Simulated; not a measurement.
**Nudged elastic band run: CH$_{9}$AlN$_{2}$**

The input (input.yaml):

```yaml
crystal:
  periodic: [false, false, false]
  atoms:
    - { symbol: Al, position_ang: [0.023707, 0.427714, 1.258802] }
    - { symbol: "N", position_ang: [-1.662771, 1.09585, 1.0781] }
    - { symbol: H, position_ang: [1.159288, 1.507037, 1.606202] }
    - { symbol: H, position_ang: [0.133663, -1.077183, 1.79835] }
    - { symbol: H, position_ang: [-0.413277, 0.459085, -1.181984] }
    - { symbol: "N", position_ang: [0.464666, 0.127549, -0.768614] }
    - { symbol: C, position_ang: [0.803014, -1.227332, -1.244042] }
    - { symbol: H, position_ang: [-1.870832, 2.082077, 1.214923] }
    - { symbol: H, position_ang: [-2.491107, 0.560853, 1.327427] }
    - { symbol: H, position_ang: [1.185196, 0.799244, -1.044738] }
    - { symbol: H, position_ang: [1.727609, -1.563806, -0.755111] }
    - { symbol: H, position_ang: [0.003169, -1.921519, -0.952379] }
    - { symbol: H, position_ang: [0.937773, -1.269668, -2.336937] }
basis:
  gaussian: { orbitals: def2-SVP }
hamiltonian:
  xc: b3lyp
neb:
  order_check: false
  images: 5
  f_tol: 0.05
  max_iterations: 60
  final_atoms:
    - { symbol: Al, position_ang: [0.35040871, 0.39866854, 1.04116633] }
    - { symbol: "N", position_ang: [-1.57909591, 1.15393101, 0.66099044] }
    - { symbol: H, position_ang: [0.99441046, 1.75818271, 1.59420879] }
    - { symbol: H, position_ang: [-0.0914407, -0.77738641, 2.03701516] }
    - { symbol: H, position_ang: [-1.55284798, 1.88266059, -0.05776594] }
    - { symbol: "N", position_ang: [0.97873142, -0.11923239, -0.57923043] }
    - { symbol: C, position_ang: [0.90092226, -1.41180379, -1.22805564] }
    - { symbol: H, position_ang: [-1.99590323, 1.56438301, 1.50212538] }
    - { symbol: H, position_ang: [-2.21472819, 0.42261921, 0.329447] }
    - { symbol: H, position_ang: [1.59608596, 0.51420736, -1.08210244] }
    - { symbol: H, position_ang: [1.89048132, -1.88883625, -1.38488378] }
    - { symbol: H, position_ang: [0.31569889, -2.1138683, -0.60921356] }
    - { symbol: H, position_ang: [0.40737499, -1.38362429, -2.22370231] }
  initial_path:
    images:
      - { positions_ang: [[0.023707, 0.427714, 1.258802], [-1.662771, 1.09585, 1.0781], [1.159288, 1.507037, 1.606202], [0.133663, -1.077183, 1.79835], [-0.413277, 0.459085, -1.181984], [0.464666, 0.127549, -0.768614], [0.803014, -1.227332, -1.244042], [-1.870832, 2.082077, 1.214923], [-2.491107, 0.560853, 1.327427], [1.185196, 0.799244, -1.044738], [1.727609, -1.563806, -0.755111], [0.003169, -1.921519, -0.952379], [0.937773, -1.269668, -2.336937]] }
      - { positions_ang: [[0.14533017, 0.40230051, 1.36728814], [-1.61445526, 1.04969829, 0.91275551], [1.17239503, 1.49839239, 1.82043071], [0.18747017, -1.05596275, 1.96576336], [-0.46539881, 0.50327566, -0.88788529], [0.52964191, 0.13762494, -0.7220658], [0.75087851, -1.19949444, -1.25234218], [-1.8542806, 2.02511165, 0.95751701], [-2.43581986, 0.4910835, 1.06242433], [1.16669497, 0.81381233, -1.09929664], [1.70491989, -1.54336261, -0.99705084], [0.05915095, -1.89960306, -0.83243655], [0.65357094, -1.22297541, -2.29510277]] }
      - { positions_ang: [[0.26695333, 0.37688702, 1.47577429], [-1.56613952, 1.00354658, 0.74741103], [1.18550206, 1.48974777, 2.03465943], [0.24127735, -1.03474249, 2.13317673], [-0.51752063, 0.54746632, -0.59378657], [0.59461782, 0.14770088, -0.67551759], [0.69874301, -1.17165689, -1.26064237], [-1.8377292, 1.9681463, 0.70011101], [-2.38053272, 0.42131401, 0.79742166], [1.14819394, 0.82838066, -1.15385528], [1.68223079, -1.52291922, -1.23899069], [0.1151329, -1.87768713, -0.7124941], [0.36936888, -1.17628282, -2.25326855]] }
      - { positions_ang: [[0.3885765, 0.35147353, 1.58426043], [-1.51782379, 0.95739488, 0.58206654], [1.19860908, 1.48110316, 2.24888814], [0.29508452, -1.01352224, 2.30059009], [-0.56964244, 0.59165698, -0.29968786], [0.65959374, 0.15777683, -0.62896939], [0.64660752, -1.14381933, -1.26894255], [-1.82117781, 1.91118096, 0.44270502], [-2.32524558, 0.35154451, 0.53241899], [1.12969292, 0.84294899, -1.20841392], [1.65954168, -1.50247583, -1.48093053], [0.17111485, -1.85577119, -0.59255165], [0.08516682, -1.12959023, -2.21143432]] }
      - { positions_ang: [[0.3758539, 0.3672052, 1.40322907], [-1.53824783, 1.02290692, 0.60837451], [1.13054287, 1.57346301, 2.03066169], [0.16624278, -0.9348103, 2.21273178], [-0.89737762, 1.02199152, -0.21904722], [0.76597296, 0.06544042, -0.61238974], [0.7313791, -1.23314748, -1.25531358], [-1.87941961, 1.79558164, 0.79584514], [-2.28840645, 0.37523608, 0.46476166], [1.28515726, 0.73336845, -1.16631009], [1.73652156, -1.63126264, -1.44891495], [0.21930953, -1.94180356, -0.59810562], [0.19256954, -1.21426825, -2.21552365]] }
      - { positions_ang: [[0.36313131, 0.38293687, 1.2221977], [-1.55867187, 1.08841897, 0.63468248], [1.06247667, 1.66582286, 1.81243524], [0.03740104, -0.85609835, 2.12487347], [-1.2251128, 1.45232605, -0.13840658], [0.87235219, -0.02689598, -0.59581008], [0.81615068, -1.32247564, -1.24168461], [-1.93766142, 1.67998232, 1.14898526], [-2.25156732, 0.39892764, 0.39710433], [1.44062161, 0.62378791, -1.12420627], [1.81350144, -1.76004944, -1.41689936], [0.26750421, -2.02783593, -0.60365959], [0.29997227, -1.29894627, -2.21961298]] }
      - { positions_ang: [[0.35040871, 0.39866854, 1.04116633], [-1.57909591, 1.15393101, 0.66099044], [0.99441046, 1.75818271, 1.59420879], [-0.0914407, -0.77738641, 2.03701516], [-1.55284798, 1.88266059, -0.05776594], [0.97873142, -0.11923239, -0.57923043], [0.90092226, -1.41180379, -1.22805564], [-1.99590323, 1.56438301, 1.50212538], [-2.21472819, 0.42261921, 0.329447], [1.59608596, 0.51420736, -1.08210244], [1.89048132, -1.88883625, -1.38488378], [0.31569889, -2.1138683, -0.60921356], [0.40737499, -1.38362429, -2.22370231]] }
```

Launched with:

```bash
$ dft run input.yaml --threads 2 --pin off --max-ram 3072MiB --backend cpu --events-out ev --progress --plain --runs-dir out
```

Output, in part (warnings, iteration lines, the closing report on the highest movable image, with atoms numbered from 0):

```
NEB end point (image 0): max|allowed force component| = 2.623e-2 eV/Å (the criterion of neb.relax_end_points is 1.000e-2)
NEB end point (image 6): max|allowed force component| = 2.979e-2 eV/Å (the criterion of neb.relax_end_points is 1.000e-2)
NEB iter   1: max|band force component| = 1.031e1 eV/Å  barrier→ = 1.4714 eV  barrier← = 1.3952 eV  Δτ_max = 0.2000 Å  (170 SCF iters)
NEB iter   2: max|band force component| = 1.422e0 eV/Å  barrier→ = 0.8433 eV  barrier← = 0.7671 eV  Δτ_max = 0.2000 Å  (132 SCF iters)
NEB iter   3: max|band force component| = 1.865e0 eV/Å  barrier→ = 0.7218 eV  barrier← = 0.6456 eV  Δτ_max = 0.1008 Å  (131 SCF iters)
NEB iter   4: max|band force component| = 7.493e-1 eV/Å  barrier→ = 0.5783 eV  barrier← = 0.5021 eV  Δτ_max = 0.1191 Å  (121 SCF iters)
NEB iter   5: max|band force component| = 6.742e-1 eV/Å  barrier→ = 0.4421 eV  barrier← = 0.3659 eV  CI = image 3  Δτ_max = 0.1996 Å  (123 SCF iters)
NEB iter   6: max|band force component| = 8.097e-1 eV/Å  barrier→ = 0.6582 eV  barrier← = 0.5820 eV  CI = image 3  Δτ_max = 0.1222 Å  (125 SCF iters)
NEB iter   7: max|band force component| = 5.248e-1 eV/Å  barrier→ = 0.6351 eV  barrier← = 0.5589 eV  CI = image 3  Δτ_max = 0.1329 Å  (125 SCF iters)
NEB iter   8: max|band force component| = 3.171e-1 eV/Å  barrier→ = 0.6066 eV  barrier← = 0.5304 eV  CI = image 3  Δτ_max = 0.0637 Å  (116 SCF iters)
NEB iter   9: max|band force component| = 1.733e-1 eV/Å  barrier→ = 0.5978 eV  barrier← = 0.5216 eV  CI = image 3  Δτ_max = 0.1177 Å  (115 SCF iters)
NEB iter  10: max|band force component| = 7.883e-2 eV/Å  barrier→ = 0.5940 eV  barrier← = 0.5179 eV  CI = image 3  Δτ_max = 0.0307 Å  (114 SCF iters)
NEB iter  11: max|band force component| = 3.450e-2 eV/Å  barrier→ = 0.5927 eV  barrier← = 0.5166 eV  CI = image 3  Δτ_max = 0.0000 Å  (240 SCF iters)
Total energy: -10757.04436592 eV, -395.3140890609 hartree
Atom 0 at     0.301991     0.365921     1.349719 Å, force     0.001587    -0.014685     0.009196 eV/Å
Atom 1 at    -1.446425     0.955408     0.657327 Å, force    -0.003895     0.014281     0.031627 eV/Å
Atom 2 at     1.150631     1.592781     1.907687 Å, force    -0.002324     0.004176    -0.004424 eV/Å
Atom 3 at     0.186513    -1.031338     2.105443 Å, force     0.001555     0.003146     0.002546 eV/Å
Atom 4 at    -0.710251     0.590624    -0.353015 Å, force    -0.004444    -0.013203    -0.006778 eV/Å
Atom 5 at     0.535242     0.121198    -0.586477 Å, force    -0.018581     0.035754    -0.005444 eV/Å
Atom 6 at     0.693700    -1.170777    -1.255386 Å, force    -0.009044     0.014920     0.002854 eV/Å
Atom 7 at    -1.712457     1.940759     0.687459 Å, force     0.000956    -0.001973    -0.007376 eV/Å
Atom 8 at    -2.286915     0.400619     0.826913 Å, force     0.014344    -0.004116    -0.016903 eV/Å
Atom 9 at     1.103641     0.834444    -1.048148 Å, force     0.011067    -0.012466    -0.002227 eV/Å
Atom 10 at     1.731384    -1.547791    -1.213695 Å, force     0.001707    -0.008297     0.000156 eV/Å
Atom 11 at     0.058566    -1.922067    -0.759292 Å, force     0.002337    -0.014008    -0.012555 eV/Å
Atom 12 at     0.394478    -1.129879    -2.318536 Å, force     0.004734    -0.003529     0.009327 eV/Å
Dipole moment:    -0.336865     0.107776    -0.515315 e Å
```

The forces met the threshold. A vibrational analysis at the climbing image gives one clearly imaginary mode, 1311i cm⁻¹: a first-order saddle point. The orbitals stay closed-shell, which can raise the energy where a bond breaks towards radicals; this wasn't checked here.

Final band (atoms are numbered from 1 in the order of the input):

| image | path coordinate (Å) | energy (eV) | H5–N6 (Å) | N2–H5 (Å) |
| --- | --- | --- | --- | --- |
| 0 | 0.00 | 0.00 | 1.03 | 2.66 |
| 1 | 0.59 | 0.02 | 1.03 | 2.35 |
| 2 | 1.18 | 0.12 | 1.05 | 1.95 |
| 3 | 1.76 | 0.59 | 1.35 | 1.30 |
| 4 | 2.66 | 0.14 | 2.28 | 1.03 |
| 5 | 3.55 | 0.08 | 2.94 | 1.02 |
| 6 | 4.45 | 0.08 | 3.27 | 1.02 |

Time of the run: 110 s on 2 threads of AMD EPYC 7R13 Processor (Zen 3) (shared host), peak memory 0.25 GiB.
